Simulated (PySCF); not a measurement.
Compound: 4-fluorophenylboronic acid, C₆H₆BFO₂.
Structure used (GFN2-xTB), in Å, numbered top down from 1:
```
atom  x, y, z in Å
O1    -2.548    1.247   -0.287
B2    -1.940    0.060   -0.038
O3    -2.615   -1.087    0.224
C4    -0.364    0.012   -0.055
C5     0.320   -1.179    0.194
C6     1.701   -1.233    0.182
C7     2.405   -0.073   -0.083
F8     3.757   -0.115   -0.097
C9     1.768    1.128   -0.335
C10    0.386    1.158   -0.318
H11   -3.506    1.261   -0.274
H12   -3.572   -1.042    0.233
H13   -0.252   -2.071    0.398
H14    2.233   -2.152    0.371
H15    2.352    2.012   -0.539
H16   -0.134    2.083   -0.511
```

The closed-shell SCF was solved with PySCF and density fitting under several settings on one GFN2-xTB geometry (grid level 2 and gas phase unless stated).

| settings | basis functions | SCF cycles | E (Eh) | HOMO (eV) | LUMO (eV) | dipole (D) |
| --- | --- | --- | --- | --- | --- | --- |
| PBE0/pcSseg-1 | 200 | 14 | -506.8950 | -7.09 | -0.60 | 4.21 |
| PBE0/def2-SVPD | 257 | 14 | -506.6080 | -7.16 | -0.71 | 3.96 |
| revPBE/6-31++G**, IEF-PCM water, fitting basis def2-qzvpp-jkfit | 216 | 12 | -507.3898 | -6.09 | -1.48 | 4.91 |
| PBE0/MINI, start guess huckel, level shift 0.2 Eh | 56 | 12 | -503.1994 | -8.64 | -2.06 | 4.92 |
| B3LYP/def2-SVPD | 257 | 14 | -507.1747 | -6.94 | -0.90 | 3.97 |

Task: Estimate the row for these settings: PBE0/ANO-RCC-VDZP.

Result: 
| settings | basis functions | SCF cycles | E (Eh) | HOMO (eV) | LUMO (eV) | dipole (D) |
| --- | --- | --- | --- | --- | --- | --- |
| PBE0/ANO-RCC-VDZP | 170 | 14 | -507.1027 | -7.05 | -0.55 | 3.99 |

Task: Over all rows, what range does the HOMO–LUMO gap span?

Result: From 4.61 eV (revPBE/6-31++G**, IEF-PCM water, fitting basis def2-qzvpp-jkfit) to 6.58 eV (PBE0/MINI, start guess huckel, level shift 0.2 Eh). The functional of the narrowest has no exact exchange, that of the widest 25 % exact exchange.

Task: Compare two rows with the functional PBE0: PBE0/ANO-RCC-VDZP and PBE0/def2-SVPD. Which energy is lower, and by how much?

Result: PBE0/ANO-RCC-VDZP (170 functions) lies 0.4947 Eh or 310 kcal/mol below PBE0/def2-SVPD (257 functions). The smaller set gives the lower energy; the two sets aren't nested, so the variational bound doesn't order them by size.

Cycle counts include a coarse-grid stage where the run had one. All basis functions are spherical, in the Pople sets too. ANO-RCC sets were contracted for a scalar-relativistic Hamiltonian, but ran non-relativistically here. The structure is a single GFN2-xTB conformer; no vibrational corrections.

Wall times with 16 atoms in the input: PBE0/MINI indirect spin-spin coupling, 7.2 s; PBE0/pcSseg-1 NMR shielding, 25 s; TDDFT revPBE/6-31++G**, 37 s; TDDFT B3LYP/def2-SVPD, 37 s; TDDFT PBE0/def2-SVPD, 50 s; PBE0/ANO-RCC-VDZP NMR shielding, 50 s. They ran on one thread of Arm Neoverse V2. This isn't a like-for-like benchmark. The hosts were shared with other jobs, which can slow a run.
